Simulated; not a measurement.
Calculated with an electronic-structure code (gas phase, PBE0-D4/def2-TZVP geometries, no zero-point term in ΔE). CBS: MP2 limit from def2 TZ/QZ plus the TZ coupled-cluster correction, frozen cores. DFT in def2-TZVPP. B3LYP here is the variant with VWN-RPA as its local correlation; programs differ in this. Each species was taken in one conformer, which may not be the lowest.

`C=[C](S)[AlH][OH]` + `BNC` → `C[NH][AlH][OH]` + `BC(=C)S`  (redistribution)

| level | ΔE (kJ/mol) | difference from CCSD(T)/CBS |
| --- | --- | --- |
| B3LYP-D4 | 56.9 | 2.6 |
| r2SCANh-D4 | 57.2 | 2.9 |
| B2PLYP | 55.3 | 1.0 |
| PBE | 63.3 | 9.0 |
| revPBE | 61.1 | 6.8 |
| BLYP | 57.8 | 3.5 |
| r2SCAN0 | 56.7 | 2.4 |
| MP2/def2-SVP | 66.2 | 11.9 |
| CCSD(T)/def2-TZVPP | 55.3 | 1.0 |
| SCS-MP2/def2-QZVPP | 51.1 | -3.2 |
| CCSD(T)/CBS | 54.3 | 0 |

Largest T1 diagnostic among the species: 0.013.

In def2-TZVPP, CCSD(T) changes the Hartree–Fock value by +10.2 kJ/mol (the triples alone add +1.8 kJ/mol) and MP2 changes it by +9.1 kJ/mol. Leaving LDA and LC-ωPBE aside and taking each functional with its dispersion term where it has one, the values, not all of them listed here, spread over 9.9 kJ/mol, from B97M-V to PBE-D4. LDA lies +6.8 kJ/mol from PBE without D4. At CCSD(T), def2-SVP lies +13.5 kJ/mol from the extrapolated value and def2-TZVPP +1.0 kJ/mol.

CCSD(T)/CBS has its own doubt, a few kJ/mol and more with outer-core shells, so smaller differences from it don't rank the levels.

Wall-clock times of runs on species here (9 to 10 atoms): PBE-D4/def2-TZVPP single point (4 runs), 0.9 to 2.6 s each; PBE0-D4/def2-TZVPP single point (4 runs), 0.85 to 2.9 s each; PBE0-D4/def2-TZVP relaxation (4 runs), 4.7 to 33 s each; PBE0-D4/def2-TZVP vibrational analysis (4 runs), 28 s to 2.4 min each. They ran on 2 to 4 threads of Arm Neoverse V2 or Intel Xeon at 2.8 GHz. The hosts were shared, so the times are rough. The program was a development build.
